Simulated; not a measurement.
Results of a calculation; reference values are marked as such.
U XV, 78 electrons, occupied as [Xe] 4f14 5d10. Level of theory: non-relativistic Kohn-Sham, PBE, spin-polarised, spherical densities, point nucleus; relativity is left out, which matters for an element this heavy (a radial shooting solver on a logarithmic mesh with Libxc functionals).

Unscreened Slater integrals over Kohn-Sham orbitals (cm^-1). They are taken over the spin-up orbitals.

F0(5d,5d): 234140
F2(5d,5d): 125360
F4(5d,5d): 86095
F0(5d,5p): 243630
F2(5d,5p): 130390
G1(5d,5p): 165390
G3(5d,5p): 105220
F0(5d,5s): 247490
G2(5d,5s): 128260
F0(5d,4f): 295230
F2(5d,4f): 81199
F4(5d,4f): 39688
G1(5d,4f): 22749
G3(5d,4f): 24122
G5(5d,4f): 20267
F0(5p,5p): 254720
F2(5p,5p): 138320
F0(5p,5s): 259270
G1(5p,5s): 180660
F0(5p,4f): 315950
F2(5p,4f): 94093
G2(5p,4f): 26909
G4(5p,4f): 25296
F0(5s,5s): 264150
F0(5s,4f): 325270
G3(5s,4f): 28193
F0(4f,4f): 573130
F2(4f,4f): 297120
F4(4f,4f): 192220
F6(4f,4f): 140090

Cost: the run behind this took 0.16 s of wall time on one thread (processor not recorded).
